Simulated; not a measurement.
Reactions of C$_{5}$H$_{10}$O$_{2}$ (`CCOC(=O)CC`).

Computed with an electronic-structure code on PBE0-D4/def2-TZVP structures; ΔE is electronic, products minus reactants. CBS: MP2 limit from def2 TZ/QZ plus the TZ coupled-cluster correction, frozen cores. This one scheme is used for every species, atoms too. Functionals use def2-TZVPP. B3LYP here is the variant with VWN-RPA as its local correlation; programs differ in this. No spin–orbit coupling; open shells (•) take unrestricted orbitals. Spin–orbit coupling would lower the free atoms: a little for C, O. Elements past krypton have def2 core potentials. For Sn outer-core shells are correlated without core-valence functions, so the limit isn't a true one: a few kJ/mol of doubt a bond, and 10 to 20 or more in all where bonds break to atoms. Each species was taken in one conformer, which may not be the lowest.

```
                                                        reaction  B3LYP-D4 (kJ/mol)  ωB97X-V (kJ/mol)
`CCOC(=O)CC` + `[OH][SnH2][SH]` → `C[O][SnH2][SH]` + `CCC(=O)OC`                 69                72
                      `CCOC(=O)CC` + CH₃OH → `CCOC(=O)OC` + `CC`                -29               -30
                       `CCOC(=O)CC` + `CSS` → `CCSSC` + `CCOC=O`                 19                25
         `CCOC(=O)CC` + `C=CC(=O)O` → `C=CC(=O)OCC` + `CCC(=O)O`                 -3                -3
                                     `CCOC(=O)CC` → `CCCC(=O)OC`                 13                12
                                   `CCOC(=O)CC` → `CCC(C)C(=O)O`                -26               -29
                              `CCOC(=O)CC` → 5 C• + 10 H• + 2 O•               7027              7039
                  `CCOC(=O)CC` → `CCC(=O)OC` + `[CH2]` (triplet)                439               457
                   `CCOC(=O)CC` + `CCCl` → `CCOC(=O)CCCCl` + CH₄                -12               -12
                   `CCOC(=O)CC` + `C=CC` → `C=CCCC(=O)OCC` + CH₄                 -8                -7
```

Give the CCSD(T)/CBS values in the same order. (Estimate.)

The calculation gave: 75, -21, 21, -2, 12, -35, 7021, 447, -13, -9 kJ/mol.

Largest T1 diagnostic: 0.015, for `C=CC(=O)O`.

Wall-clock times of runs on species here (3 to 21 atoms): PBE0-D4/def2-TZVPP single point (21 runs), 0.25 to 8.5 s each on 2 to 4 threads, plus one NVIDIA H100 GPU for 7 of the runs; PBE0-D4/def2-TZVP vibrational analysis (12 runs), 1.7 s to 2.1 min each on 2 to 4 threads, plus one NVIDIA H100 GPU for one of the runs. They ran on various AMD EPYC, Arm Neoverse and Intel Xeon processors (where recorded). Some hosts and some GPUs were shared, and the program was a development build.
